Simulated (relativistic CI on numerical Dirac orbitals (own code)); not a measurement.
Method of calculation: Dirac-Coulomb-Breit CI, KLI orbitals optimised for each configuration, model QED (radiative potential, 1s self-energy scaled to tabulated hydrogen-like ionisation energies up to Z = 110 and extrapolated), unscaled Slater integrals (own radial code, finite nucleus).

Configuration list (outside the closed core [Kr] 4d10 4f14): 5s2 5p6 5d8, 5s2 5p6 5d7 5f, 5s2 5p5 5d9, 5s2 5p6 5d7 5g, 5s2 5p6 5d7 6s, 5s2 5p5 5d8 5f, 5s 5p6 5d9, 5s2 5p6 5d6 5f 6s, 5s2 5p6 5d7 6p, 5s2 5p5 5d8 5g, 5s 5p6 5d8 5f, 5s2 5p6 5d6 6s 6p, 5s2 5p6 5d7 6d, 5s2 5p5 5d8 6s, 5s2 5p6 5d6 5g 6p, 5s2 5p6 5d6 6s2, 5s2 5p6 5d5 5f 6s2, 5s2 5p6 5d5 5g 6s2, 5s2 5p5 5d6 5f 6s2, 5p6 5d10, 5p5 5d10 5f, 5p6 5d9 6s, 5p5 5d10 6s, 5p5 5d9 5f 6s. Double excitations out of closed p, d and f shells are left out; levels of such configurations are missing from the list, as are those of other unlisted configurations, and high levels can miss mixing partners. These lack a partner that the ground configuration has and come out too high: 5s2 5p5 5d8 5g.

At this charge energies of transitions that change n are usually good to better than 1 %, and those within a shell (Δn = 0) to a few per cent. Terms inside the open d or f shell come out 10 to 20 % too wide with unscaled integrals.

Outline of the computed level scheme of Fl XXXIX. Lowest level of each configuration: 5s2 5p6 5d8 3F_4 at 0.000 eV; 5s2 5p6 5d7 5f 3G°_4 at 210.437 eV; 5s2 5p5 5d9 3F°_4 at 217.510 eV.

Some strong electric-dipole decays among the lowest 45 levels: 5s2 5p6 5d7 5f 3H°_5 → 5s2 5p6 5d8 3F_4 (6.1e+11 s⁻¹); 5s2 5p6 5d7 5f 3F°_4 → 5s2 5p6 5d8 3F_4 (5.9e+11 s⁻¹); 5s2 5p6 5d7 5f 3P°_1 → 5s2 5p6 5d8 1D_2 (5.2e+11 s⁻¹); 5s2 5p6 5d7 5f 3D°_2 → 5s2 5p6 5d8 1D_2 (5.1e+11 s⁻¹); 5s2 5p5 5d9 3D°_3 → 5s2 5p6 5d8 3F_4 (4.4e+11 s⁻¹); 5s2 5p5 5d9 1D°_2 → 5s2 5p6 5d8 1D_2 (1.9e+10 s⁻¹); 5s2 5p5 5d9 1P°_1 → 5s2 5p6 5d8 1D_2 (1.9e+10 s⁻¹); 5s2 5p5 5d9 3D°_3 → 5s2 5p6 5d8 3F_4 (1.8e+10 s⁻¹).

LS names give the leading component of a level, which can be under half, so a name can repeat, a term be missing and a line seem to break the LS rules.

Time and hardware: the run behind this took 13 s of wall time on one thread of Arm Neoverse V2. The host was shared with other jobs, which can slow a run.
